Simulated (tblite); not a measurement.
Distances in Å between the heavy atoms of a computed structure (GFN2-xTB; lower triangle, same order across):
```
C1    0.00
O2    1.40  0.00
Si3   2.71  1.62  0.00
O4    3.17  2.59  1.63  0.00
C5    4.54  3.95  2.73  1.40  0.00
C6    4.16  2.78  1.89  2.95  3.59  0.00
C7    4.53  3.17  2.96  4.28  5.09  1.54  0.00
C8    5.31  4.00  3.82  4.71  5.36  2.17  1.53  0.00
C9    4.75  3.48  2.95  3.43  3.93  1.54  2.16  1.53  0.00
```

Hydrogens: 3 on C1, 1 on Si3, 3 on C5, 1 on C6, 2 on C7, 2 on C8, 2 on C9.

Charge 0, singlet.

Question: Which heavy atoms are bonded, and with what formal order?

Answer: C1–O2 (single); O2–Si3 (single); Si3–O4 (single); O4–C5 (single); Si3–C6 (single); C6–C7 (single); C7–C8 (single); C8–C9 (single); C6–C9 (single).

Question: Write the SMILES.

Answer: `CO[SiH](OC)C1CCC1`, C6H14O2Si. Among its features: Si–H bond, C–Si bond and cyclobutane ring.

Question: Which rings does it hold (smallest set)?

Answer: C6–C7–C8–C9 (4 members, 0.08 Å rms from planarity).

Question: Describe the place of each heavy atom.

Answer: C1/C5: methoxy carbon; O2/O4: silyl ether oxygen; Si3: oxygen-bound silicon; C6: sp3 carbon bound to silicon; C7/C9: four-membered-ring carbon; C8: four-membered-ring carbon.

Conformer computed: `[CH3:1][O:2][SiH:3]([O:4][CH3:5])[CH:6]1[CH2:7][CH2:8][CH2:9]1`: C1–O2–Si3–O4 -51°, O2–Si3–O4–C5 -174°, O2–Si3–C6–C7 -34°.

Cost: the GFN2-xTB geometry optimisation behind this (23 atoms in its input) took 1.2 s of wall time on one thread of Arm Neoverse V1, with a peak memory of 0.18 GiB. The host was shared with other jobs, which can slow a run.
